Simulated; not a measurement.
Fr+, 86 electrons, occupied as [Rn]. All-electron calculation, scalar-relativistic Kohn-Sham, PBE, spin-polarised, spherical densities, finite nucleus; Fermi nuclear charge, rms radius 5.6951 fm. Program: a radial shooting solver on a logarithmic mesh with Libxc functionals.

Normalised radial functions P(r) = r R(r), r in bohr:

r,5p,6s,6p
0.001409,0.0070,0.0616,0.0025
0.002224,0.0145,0.0801,0.0052
0.003481,0.0295,0.0979,0.0105
0.005448,0.0589,0.1080,0.0210
0.008527,0.1128,0.0970,0.0401
0.01335,0.2001,0.0469,0.0712
0.02106,0.3109,-0.0515,0.1105
0.03296,0.3636,-0.1503,0.1291
0.05158,0.1969,-0.1277,0.0693
0.08074,-0.2515,0.0920,-0.0903
0.1264,-0.4968,0.2250,-0.1750
0.1978,0.1496,-0.1138,0.0596
0.3121,0.7248,-0.2818,0.2474
0.4884,-0.3348,0.3301,-0.1608
0.7645,-1.3014,0.2834,-0.3518
1.197,-0.7314,-0.6629,0.3050
1.873,-0.1216,-0.8252,0.7768
2.955,-0.0044,-0.2977,0.5057
4.625,0.0000,-0.0339,0.1305
7.239,0.0000,-0.0008,0.0104

5p: eigenvalue -148.87 eV, 3 radial nodes at r = 0.0642, 0.184, 0.442 bohr, <r> = 0.847 bohr, 90 % of the charge inside 1.21 bohr. 6s: eigenvalue -33.698 eV, 5 radial nodes at r = 0.0170, 0.0690, 0.177, 0.394, 0.881 bohr, <r> = 1.76 bohr, 90 % of the charge inside 2.53 bohr. 6p: eigenvalue -17.418 eV, 4 radial nodes at r = 0.0641, 0.183, 0.427, 1.01 bohr, <r> = 2.24 bohr, 90 % of the charge inside 3.27 bohr.

Timing: the run behind this took 0.32 s of wall time on one thread (processor not recorded).
